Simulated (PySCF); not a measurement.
# Core-level binding energies of Cu(SMe2)(SMe)

Cu(SMe2)(SMe), C3H9CuS2 (singlet state).
Bonds: Cu1–S2, Cu1–S11, S2–C3, S2–C4, S11–C12. Hydrogens: H5, H6, H7 on C3; H8, H9, H10 on C4; H13, H14, H15 on C12.

Computed, not measured: PySCF 2.14.0, delta-SCF UKS SCAN, pcX-2 on the ionised atom (unc-x2c-TZVPall on a metal), pcseg-1 elsewhere, spin-free X2C. Each binding energy is the total energy of the core-ionised species, with the hole localised on one atom, minus that of the ground state; both are solved self-consistently, so orbital relaxation is included.

Task: Give the core binding energies atom by atom.

Result: 
```
atom(s)   bonded to     level  binding energy (eV)  2p1/2 (eV)  above the level's lowest (eV)  count
     S2  2 C and Cu      S 1s              2478.36           –                          +3.71      1
    S11    C and Cu      S 1s              2474.65           –                           0.00      1
    Cu1         2 S  Cu 2p3/2               937.61      958.26                           0.00      1
  C3/C4   S and 3 H      C 1s               291.77           –                          +1.71      2
    C12   S and 3 H      C 1s               290.06           –                           0.00      1
```

The listed C 1s values span 1.71 eV, from C12 (bonded to S and 3 H) to C3/C4 (bonded to S and 3 H).

The listed S 1s values span 3.71 eV, from S11 (bonded to C and Cu) to S2 (bonded to 2 C and Cu).

Task: Express the binding energy of C 1s of C12 in atomic units and per mole.

Result: 290.06 eV = 10.6595 Eh = 27987 kJ/mol.

Topologically equivalent atoms share the value of their first member; where this conformer doesn't relate them by symmetry, their own values could differ. Not every level is listed. For 2p shells one spin-free hole was relaxed; a mean-field spin–orbit operator and the ground-state splitting of the three 2p orbitals were then diagonalised within the shell. The shell's mean is (2 × 2p3/2 + 2p1/2)/3, and the degeneracies 2j + 1 give areas of 2:1. 2p1/2 minus 2p3/2 (ligand field included): Cu 20.65 eV. Satellites of the metal's 2p lines aren't described. Geometry: PBE0-D3(BJ)/def2-SVP; no solvent, vibrations or thermal averaging. Metal 2p energies of this one-determinant scheme are less reliable than its 1s energies.

Time and hardware: the PySCF run behind this (15 atoms in its input) needed 83 s on one thread of Arm Neoverse V1, with a peak memory of 0.76 GiB. The host was shared with other jobs, which can slow a run.
